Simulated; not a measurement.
Reactions of CH4BClO, SMILES `OBCCl`.

Gas-phase electronic energies from the program, PBE0-D4/def2-TZVP geometries. CBS: MP2 limit from def2 TZ/QZ plus the TZ coupled-cluster correction, frozen cores. This one scheme is used for every species, atoms too. DFT in def2-TZVPP. Open shells (•) are unrestricted, without spin–orbit coupling. Spin–orbit coupling would lower the free atoms: a little for B, C, Cl, O. Bonds to Br are less sure, by a few kJ/mol each and by 10 to 20 or more in all where they break to atoms, as the def2 sets lack core-valence functions. Scalar relativity is left out up to krypton. Each species was taken in one conformer, which may not be the lowest. Close contacts that the SMILES don't draw, and that count in the energies: Cl···B 2.14 Å in `S[SiH2]BCCl`.

| reaction | CCSD(T)/CBS(def2) (kJ/mol) |
| --- | --- |
| `OBCCl` + CH₃OH → `COBO` + `CCl` | -123 |
| `OBCCl` → `[CH2]` (triplet) + `OBCl` | 330 |
| `OBCCl` + H₂S → `OBS` + `CCl` | ? |
| `OBCCl` + `[SiH3]S` → `S[SiH2]BCCl` + H₂O | 153 |
| `OBCCl` → B• + C• + Cl• + 4 H• + O• | 3016 |
| `OBCCl` + `BBC` → `BBCCCl` + `BO` | 55 |
| `OBCCl` + `N[SiH3]` → `OBN[SiH3]` + `CCl` | -102 |
| `OBCCl` + HBr → `OBCBr` + HCl | ? |
| `OBCCl` + `[NH2][AlH2]` → `OB[NH][AlH2]` + `CCl` | ? |
| `OBCCl` + `C=N` → `C=NBCCl` + H₂O | 38 |

Task: Fill in the missing values. (An estimate is asked.)

Result: The calculation gave: `OBCCl` + H₂S → `OBS` + `CCl`: -54.4 kJ/mol; `OBCCl` + HBr → `OBCBr` + HCl: -3.2 kJ/mol; `OBCCl` + `[NH2][AlH2]` → `OB[NH][AlH2]` + `CCl`: -85.0 kJ/mol.

Largest T1 diagnostic: 0.014, for B•.

Wall-clock times of runs on species here (2 to 12 atoms): PBE0-D4/def2-TZVPP single point (23 runs), 0.2 to 4.4 s each; CCSD(T)/def2-TZVPP single point (23 runs), 0.25 s to 3.3 min each; PBE0-D4/def2-TZVP relaxation (23 runs), 0.6 to 47 s each; PBE0-D4/def2-TZVP vibrational analysis (20 runs), 0.8 s to 1.8 min each. They ran on 2 to 4 threads of various AMD EPYC, Arm Neoverse and Intel Xeon processors (where recorded). Some hosts were shared, so the times are rough. The program was a development build.
